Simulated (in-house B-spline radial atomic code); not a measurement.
The thorium ion Th²²⁺: [Ne] 3s2 (3p1/2)1 (3p3/2)4 3d10 4s2 4p6 4d10 (4f5/2)6 (4f7/2)7 5s2 5p6 5d2 (with a hole in an inner shell)

Computed with an all-electron radial atomic-structure program (B-spline basis): Dirac-Hartree-Fock, average of the jj configuration, Fermi nucleus of rms radius 5.7848 fm.

Z_r = [3n² - l(l+1)]/(2<r>); Z_e = n√(-2ε); the last column is Slater's effective charge. Values are occupation-weighted means over j. An effective charge above Z reflects the relativistic contraction of the inner shells.

| shell | electrons | ε (eV) | <r> (bohr) | Z_r | Z_e | Slater |
| --- | --- | --- | --- | --- | --- | --- |
| 1s | 2 | -111130 | 0.0141 | 106.37 | 90.38 | 89.70 |
| 2s | 2 | -21290 | 0.0584 | 102.75 | 79.11 | 85.85 |
| 2p | 6 | -18219 | 0.0541 | 92.43 | 73.19 | 85.85 |
| 3s | 2 | -5842.8 | 0.1514 | 89.16 | 62.17 | 79.10 |
| 3p | 5 | -4861.9 | 0.1566 | 79.81 | 56.71 | 79.10 |
| 3d | 10 | -4048.9 | 0.1414 | 74.26 | 51.75 | 69.85 |
| 4s | 2 | -1904.6 | 0.327 | 73.38 | 47.33 | 63.10 |
| 4p | 6 | -1601.7 | 0.3472 | 66.24 | 43.40 | 63.10 |
| 4d | 10 | -1250.3 | 0.3603 | 58.28 | 38.35 | 51.85 |
| 4f | 13 | -896.13 | 0.3511 | 51.26 | 32.46 | 40.80 |
| 5s | 2 | -780.54 | 0.656 | 57.17 | 37.87 | 34.20 |
| 5p | 6 | -670.54 | 0.7103 | 51.39 | 35.10 | 34.20 |
| 5d | 2 | -545.47 | 0.7814 | 44.15 | 31.66 | 23.65 |

The least bound orbital is 5d5/2 at -541.3 eV, and it is also the most diffuse (<r> = 0.788 bohr). The part-filled 3p shell lies below the filled 5p shell in orbital energy.

For the 1s electron the small component carries 12.1 % of the norm, the zero-frequency Breit interaction raises the level by 467.8 eV, self-energy by 320.4 eV, and vacuum polarisation lowers it by 77.35 eV.

Cost: the run behind this took 0.68 s of wall time on one thread (processor not recorded).
